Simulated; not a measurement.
**Nudged elastic band run: H₈SeSiSn**

input.yaml

```yaml
crystal:
  periodic: [false, false, false]
  atoms:
    - { symbol: Sn, position_ang: [-1.572694, -0.522117, -0.598959] }
    - { symbol: Si, position_ang: [0.415858, 1.108356, -0.870161] }
    - { symbol: H, position_ang: [-1.071287, -2.16206, -0.810269] }
    - { symbol: H, position_ang: [-2.304374, -0.358421, 0.958268] }
    - { symbol: H, position_ang: [-2.789403, -0.184439, -1.790575] }
    - { symbol: H, position_ang: [2.376579, -1.09174, 1.24043] }
    - { symbol: Se, position_ang: [1.158539, -1.260052, 2.07128] }
    - { symbol: H, position_ang: [0.627939, 1.912654, 0.385233] }
    - { symbol: H, position_ang: [0.16363, 2.074217, -2.000391] }
    - { symbol: H, position_ang: [1.686847, 0.360819, -1.17623] }
    - { symbol: H, position_ang: [1.308368, 0.122785, 2.591373] }
basis:
  gaussian: { orbitals: def2-SVP }
hamiltonian:
  xc: pbe
  dispersion: d4
neb:
  order_check: false
  images: 1
  f_tol: 0.03
  max_iterations: 60
  climbing: true
  final_atoms:
    - { symbol: Sn, position_ang: [-1.72021564, -1.26059678, 0.40850174] }
    - { symbol: Si, position_ang: [1.50051004, 1.32066215, -0.97380553] }
    - { symbol: H, position_ang: [-2.10639859, -2.84545731, -0.15013598] }
    - { symbol: H, position_ang: [-3.06507132, -0.54528191, 1.22537469] }
    - { symbol: H, position_ang: [-1.21971653, -0.24952165, -0.90258529] }
    - { symbol: H, position_ang: [1.79454359, -0.14837342, -0.88918906] }
    - { symbol: Se, position_ang: [0.23833529, -1.59869986, 2.0363691] }
    - { symbol: H, position_ang: [0.73982789, 1.75260964, 0.24995974] }
    - { symbol: H, position_ang: [0.67744153, 1.61307972, -2.19719739] }
    - { symbol: H, position_ang: [2.78794613, 2.0942266, -1.04824299] }
    - { symbol: H, position_ang: [0.37279961, -0.13264519, 2.24094995] }
  initial_path:
    images:
      - { positions_ang: [[-1.572694, -0.522117, -0.598959], [0.415858, 1.108356, -0.870161], [-1.071287, -2.16206, -0.810269], [-2.304374, -0.358421, 0.958268], [-2.789403, -0.184439, -1.790575], [2.376579, -1.09174, 1.24043], [1.158539, -1.260052, 2.07128], [0.627939, 1.912654, 0.385233], [0.16363, 2.074217, -2.000391], [1.686847, 0.360819, -1.17623], [1.308368, 0.122785, 2.591373]] }
      - { positions_ang: [[-1.35911819, -0.5794512, -0.34079739], [0.85856872, 1.25126409, -0.85198951], [-0.88134597, -2.2378995, -0.33812144], [-2.31992856, -0.3217831, 1.05632633], [-2.63592938, -0.65878386, -1.55379679], [1.00211591, -0.04099141, 0.50028635], [0.56649238, -1.43591703, 1.8463622], [1.03734515, 2.22432121, 0.2211753], [0.21199726, 1.93020015, -1.97049601], [2.08172734, 0.63311021, -1.35530864], [1.43807733, -0.76406754, 2.78635862]] }
      - { positions_ang: [[-1.72021564, -1.26059678, 0.40850174], [1.50051004, 1.32066215, -0.97380553], [-2.10639859, -2.84545731, -0.15013598], [-3.06507132, -0.54528191, 1.22537469], [-1.21971653, -0.24952165, -0.90258529], [1.79454359, -0.14837342, -0.88918906], [0.23833529, -1.59869986, 2.0363691], [0.73982789, 1.75260964, 0.24995974], [0.67744153, 1.61307972, -2.19719739], [2.78794613, 2.0942266, -1.04824299], [0.37279961, -0.13264519, 2.24094995]] }
```

Command:

```bash
$ dft run input.yaml --threads 2 --pin off --max-ram 3072MiB --backend cpu --events-out ev --progress --plain --runs-dir out
```

Output, in part (warnings, iteration lines, the closing report on the highest movable image, with atoms numbered from 0):

```
NEB end point (image 0): max|allowed force component| = 2.745e-2 eV/Å (the criterion of neb.relax_end_points is 1.000e-2)
NEB end point (image 2): max|allowed force component| = 4.566e-3 eV/Å (the criterion of neb.relax_end_points is 1.000e-2)
NEB iter   1: max|band force component| = 2.951e0 eV/Å  barrier→ = 2.3189 eV  barrier← = 2.6566 eV  Δτ_max = 0.1930 Å  (88 SCF iters)
NEB iter   2: max|band force component| = 2.060e0 eV/Å  barrier→ = 2.5184 eV  barrier← = 2.8561 eV  Δτ_max = 0.1946 Å  (35 SCF iters)
NEB iter   3: max|band force component| = 1.437e0 eV/Å  barrier→ = 2.5177 eV  barrier← = 2.8554 eV  Δτ_max = 0.2000 Å  (34 SCF iters)
NEB iter   4: max|band force component| = 5.926e-1 eV/Å  barrier→ = 2.3852 eV  barrier← = 2.7229 eV  Δτ_max = 0.1963 Å  (33 SCF iters)
NEB iter   5: max|band force component| = 6.760e-1 eV/Å  barrier→ = 2.1299 eV  barrier← = 2.4677 eV  Δτ_max = 0.1016 Å  (28 SCF iters)
NEB iter   6: max|band force component| = 4.595e-1 eV/Å  barrier→ = 1.9573 eV  barrier← = 2.2951 eV  CI = image 1  Δτ_max = 0.1001 Å  (28 SCF iters)
NEB iter   7: max|band force component| = 4.184e-1 eV/Å  barrier→ = 1.8735 eV  barrier← = 2.2113 eV  CI = image 1  Δτ_max = 0.2000 Å  (28 SCF iters)
NEB iter   8: max|band force component| = 2.516e-1 eV/Å  barrier→ = 1.7536 eV  barrier← = 2.0913 eV  CI = image 1  Δτ_max = 0.2000 Å  (29 SCF iters)
NEB iter   9: max|band force component| = 3.069e-1 eV/Å  barrier→ = 1.7242 eV  barrier← = 2.0619 eV  CI = image 1  Δτ_max = 0.0658 Å  (28 SCF iters)
NEB iter  10: max|band force component| = 7.096e-2 eV/Å  barrier→ = 1.7102 eV  barrier← = 2.0480 eV  CI = image 1  Δτ_max = 0.0278 Å  (29 SCF iters)
NEB iter  11: max|band force component| = 4.242e-2 eV/Å  barrier→ = 1.7076 eV  barrier← = 2.0454 eV  CI = image 1  Δτ_max = 0.0489 Å  (29 SCF iters)
NEB iter  12: max|band force component| = 4.361e-2 eV/Å  barrier→ = 1.7054 eV  barrier← = 2.0431 eV  CI = image 1  Δτ_max = 0.0245 Å  (29 SCF iters)
NEB iter  13: max|band force component| = 3.668e-2 eV/Å  barrier→ = 1.7036 eV  barrier← = 2.0413 eV  CI = image 1  Δτ_max = 0.0193 Å  (29 SCF iters)
NEB iter  14: max|band force component| = 6.182e-2 eV/Å  barrier→ = 1.7017 eV  barrier← = 2.0394 eV  CI = image 1  Δτ_max = 0.0097 Å  (29 SCF iters)
NEB iter  15: max|band force component| = 4.088e-2 eV/Å  barrier→ = 1.7012 eV  barrier← = 2.0390 eV  CI = image 1  Δτ_max = 0.0130 Å  (30 SCF iters)
NEB iter  16: max|band force component| = 3.025e-2 eV/Å  barrier→ = 1.7000 eV  barrier← = 2.0378 eV  CI = image 1  Δτ_max = 0.0075 Å  (29 SCF iters)
NEB iter  17: max|band force component| = 3.085e-2 eV/Å  barrier→ = 1.6993 eV  barrier← = 2.0371 eV  CI = image 1  Δτ_max = 0.0007 Å  (22 SCF iters)
NEB iter  18: max|band force component| = 3.086e-2 eV/Å  barrier→ = 1.6993 eV  barrier← = 2.0370 eV  CI = image 1  Δτ_max = 0.0007 Å  (18 SCF iters)
NEB iter  19: max|band force component| = 3.087e-2 eV/Å  barrier→ = 1.6992 eV  barrier← = 2.0370 eV  CI = image 1  Δτ_max = 0.0193 Å  (18 SCF iters)
NEB iter  20: max|band force component| = 2.828e-2 eV/Å  barrier→ = 1.6975 eV  barrier← = 2.0353 eV  CI = image 1  Δτ_max = 0.0387 Å  (29 SCF iters)
NEB iter  21: max|band force component| = 2.728e-2 eV/Å  barrier→ = 1.6942 eV  barrier← = 2.0320 eV  CI = image 1  Δτ_max = 0.0385 Å  (29 SCF iters)
NEB iter  22: max|band force component| = 3.365e-2 eV/Å  barrier→ = 1.6908 eV  barrier← = 2.0286 eV  CI = image 1  Δτ_max = 0.0193 Å  (29 SCF iters)
NEB iter  23: max|band force component| = 3.691e-2 eV/Å  barrier→ = 1.6889 eV  barrier← = 2.0267 eV  CI = image 1  Δτ_max = 0.0387 Å  (29 SCF iters)
NEB iter  24: max|band force component| = 3.551e-2 eV/Å  barrier→ = 1.6849 eV  barrier← = 2.0226 eV  CI = image 1  Δτ_max = 0.0386 Å  (29 SCF iters)
NEB iter  25: max|band force component| = 2.642e-2 eV/Å  barrier→ = 1.6809 eV  barrier← = 2.0187 eV  CI = image 1  Δτ_max = 0.0773 Å  (29 SCF iters)
NEB iter  26: max|band force component| = 3.020e-2 eV/Å  barrier→ = 1.6724 eV  barrier← = 2.0102 eV  CI = image 1  Δτ_max = 0.0773 Å  (28 SCF iters)
NEB iter  27: max|band force component| = 2.915e-2 eV/Å  barrier→ = 1.6640 eV  barrier← = 2.0018 eV  CI = image 1  Δτ_max = 0.0252 Å  (28 SCF iters)
NEB iter  28: max|band force component| = 2.901e-2 eV/Å  barrier→ = 1.6613 eV  barrier← = 1.9991 eV  CI = image 1  Δτ_max = 0.0295 Å  (29 SCF iters)
NEB iter  29: max|band force component| = 3.017e-2 eV/Å  barrier→ = 1.6581 eV  barrier← = 1.9959 eV  CI = image 1  Δτ_max = 0.0341 Å  (29 SCF iters)
NEB iter  30: max|band force component| = 3.271e-2 eV/Å  barrier→ = 1.6545 eV  barrier← = 1.9923 eV  CI = image 1  Δτ_max = 0.0377 Å  (29 SCF iters)
NEB iter  31: max|band force component| = 3.690e-2 eV/Å  barrier→ = 1.6507 eV  barrier← = 1.9885 eV  CI = image 1  Δτ_max = 0.0764 Å  (29 SCF iters)
NEB iter  32: max|band force component| = 7.156e-2 eV/Å  barrier→ = 1.6443 eV  barrier← = 1.9821 eV  CI = image 1  Δτ_max = 0.0387 Å  (28 SCF iters)
NEB iter  33: max|band force component| = 3.784e-2 eV/Å  barrier→ = 1.6412 eV  barrier← = 1.9789 eV  CI = image 1  Δτ_max = 0.0195 Å  (29 SCF iters)
NEB iter  34: max|band force component| = 4.100e-2 eV/Å  barrier→ = 1.6395 eV  barrier← = 1.9772 eV  CI = image 1  Δτ_max = 0.0098 Å  (29 SCF iters)
NEB iter  35: max|band force component| = 3.677e-2 eV/Å  barrier→ = 1.6387 eV  barrier← = 1.9765 eV  CI = image 1  Δτ_max = 0.0195 Å  (23 SCF iters)
NEB iter  36: max|band force component| = 2.774e-2 eV/Å  barrier→ = 1.6373 eV  barrier← = 1.9751 eV  CI = image 1  Δτ_max = 0.0000 Å  (57 SCF iters)
Total energy: -79161.52901102 eV, -2909.1325335434 hartree
Atom 0 at    -1.295770    -0.733243     0.065435 Å, force     0.012979    -0.009748     0.004374 eV/Å
Atom 1 at     0.871658     1.039671    -0.893648 Å, force    -0.010169     0.015496    -0.000939 eV/Å
Atom 2 at    -1.247063    -2.221052    -0.800985 Å, force     0.001880     0.012593    -0.007534 eV/Å
Atom 3 at    -2.221269    -0.721314     1.527726 Å, force    -0.006130    -0.012040     0.006921 eV/Å
Atom 4 at    -2.033760     0.508772    -0.933042 Å, force    -0.006556     0.019143     0.007747 eV/Å
Atom 5 at     0.917239    -0.360859     0.261751 Å, force     0.009998    -0.031450     0.033209 eV/Å
Atom 6 at     1.071734    -1.556749     1.675772 Å, force    -0.011990     0.019887    -0.026461 eV/Å
Atom 7 at     0.417130     2.281694    -0.168868 Å, force    -0.009846     0.001941    -0.014879 eV/Å
Atom 8 at     0.315081     1.059994    -2.294690 Å, force     0.012333    -0.014007    -0.008505 eV/Å
Atom 9 at     2.378992     1.079494    -0.983810 Å, force     0.001143    -0.002758     0.003938 eV/Å
Atom 10 at     0.826030    -0.376406     2.544359 Å, force     0.006357     0.000943     0.002129 eV/Å
Dipole moment:    -0.245965     0.062837    -0.052376 e Å
```

The run converged. The band force fell under the threshold earlier too, but the program's further tests of the path sent the band on. Neighbouring images differ by up to 2.0 eV, so the band resolves the path poorly. The order of the stationary point at the top wasn't checked. So few images can step over the top or miss a turn of the path. The orbitals stay closed-shell, which can raise the energy where a bond breaks towards radicals; this wasn't checked here.

Final band (atoms are numbered from 1 in the order of the input):

| image | path coordinate (Å) | energy (eV) | Sn1–Si2 (Å) | H6–Se7 (Å) | Sn1–Se7 (Å) |
| --- | --- | --- | --- | --- | --- |
| 0 | 0.00 | 0.00 | 2.59 | 1.48 | 3.89 |
| 1 | 3.16 | 1.64 | 2.96 | 1.86 | 2.98 |
| 2 | 6.29 | -0.34 | 4.35 | 3.62 | 2.57 |

Run time: 88 s on 2 threads of Arm Neoverse V1 (shared host), peak memory 0.17 GiB.
